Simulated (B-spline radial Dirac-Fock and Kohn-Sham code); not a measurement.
# Binding energies of Hs⁶³⁺

System: Hs⁶³⁺, configuration [Kr] 4d9 (predicted ground configuration); nuclear rms radius 5.9666 fm (A = 269).

These are calculated numbers from a radial B-spline solver; the model is ΔSCF Dirac-Fock with Breit, self-energy and vacuum polarisation, finite nucleus, configuration average. Electron correlation is not included. Energies are counted from the vacuum level. Subshells whose hole state is unreliable or did not converge are left out.

All terms are in eV, carry their sign (relaxation lowers the binding energy) and add up to the binding energy; ⟨r⟩ is the mean radius of the orbital in the initial state.

```
subshell  −ε (Koopmans)  relaxation    Breit      QED  binding energy  ⟨r⟩ (bohr)
       K       178093.7      -85.06  -859.67  -460.89        176688.1       0.011
      L1        38650.4      -35.72  -119.92   -85.64         38409.2       0.043
      L2        37610.4      -43.01  -198.23   -15.33         37353.9       0.034
      L3        28768.7      -32.75   -90.66   -12.73         28632.6       0.047
      M1        12913.3      -10.71   -27.26   -19.98         12855.3       0.113
      M2        12435.3      -12.27   -44.04    -4.19         12374.8       0.105
      M3        10255.5       -8.96   -19.65    -3.90         10223.0       0.126
      M4         9539.3      -11.60   -18.24     1.07          9510.5       0.108
      N1         5841.2       -1.92    -8.86    -6.42          5824.0       0.232
      N2         5615.2       -2.16   -13.89    -1.29          5597.8       0.226
      N3         4900.9       -1.53    -5.98    -1.31          4892.1       0.259
    N4,5         4486.0       -1.68    -4.38     0.13          4480.0       0.255
```

For the deepest level, K (1s), the Breit terms make up -0.487 % of the binding energy, QED -0.261 % and orbital relaxation -0.048 %.

Going to the tabulated ground configuration of the next ion removes an electron from N4,5 (4d), computed at 4480.0 eV. NIST lists 4425 ± 19 eV as the ionisation energy of this species (theoretical), -55.04 eV from the computed value. Where a p, d or f shell is open in either ion the computed value averages over both j values and all terms, while the table refers to the lowest levels; that difference holds spin-orbit splitting (largest in heavy or highly charged ions), term energies where several electrons share open shells, and correlation, and it can reach 10 % or more.
